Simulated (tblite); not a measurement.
H11Si5, charge +1, singlet, at a GFN2-xTB geometry (a state made from the parent by changing its charge); GFN1-xTB run with tblite.

Input for tblite:
```
$ tblite run mol.xyz --method gfn1 --charge 1 --spin 0 --grad --json tblite.json --no-restart

# file mol.xyz
16

Si    -1.16448978    -0.13359737     1.90481182
Si     0.04780981     0.02046021    -0.08473223
Si    -0.01304980     2.34876037    -0.68009376
Si    -1.12709623    -1.42875830    -1.59944141
Si     2.22380649    -0.80742546     0.51158211
H     -1.78466999     0.91558987     2.72648815
H     -1.52644069    -1.30815609     2.71237428
H      0.57734654     3.13673348     0.39939263
H      0.75016653     2.51647866    -1.91175809
H     -1.40372408     2.74963630    -0.88134664
H     -0.55422175    -1.25083498    -2.92795835
H     -0.98770975    -2.81265771    -1.15596034
H     -2.53899570    -1.04960998    -1.58943093
H      2.66879956    -0.09915926     1.71044416
H      2.13551211    -2.23725306     0.79221083
H      3.12621007    -0.55291943    -0.60422692
```

Task: What does tblite print? Leave out banner, timings and long lists.

Result: 
```
xTB calculator
 | screened Coulomb repulsion
 | Coulomb electrostatics
 |  * isotropic Klopman-Ohno-Mataga-Nishimoto electrostatics
 |  * onsite third-order electrostatics
 | DFT-D3(BJ) dispersion correction

halogen bonding energy    0.0000000000000E+00 Eh
repulsion energy          1.2701193943656E-01 Eh
dispersion energy        -8.5180456386777E-03 Eh
number of electrons       3.0000000000000E+01 e
integral cutoff           2.8146159136829E+01 bohr

------------------------------------------------------------
  cycle        total energy    energy error   density error
------------------------------------------------------------
      1     -14.60552696147  -1.4724021E+01   3.1855463E-01
      2     -14.66853319206  -6.3006231E-02   1.7087043E-01
      3     -14.66816271936   3.7047270E-04   4.7914957E-02
      4     -14.67131788137  -3.1551620E-03   1.9937954E-02
      5     -14.67280069548  -1.4828141E-03   5.9423977E-03
      6     -14.67304236436  -2.4166889E-04   1.6288308E-03
      7     -14.67304579919  -3.4348230E-06   8.1512849E-04
      8     -14.67304904784  -3.2486497E-06   7.1329171E-05
      9     -14.67304906371  -1.5878889E-08   3.1150713E-05
     10     -14.67304906827  -4.5533870E-09   1.1865617E-05
------------------------------------------------------------

electronic energy        -1.4791542962065E+01 Eh
total energy             -1.4673049068268E+01 Eh

Post processing:
 | Mayer-Wiberg bond orders

[Info] Tight-binding results written to 'tblite.txt'
[Info] JSON dump of results written to 'tblite.json'
```
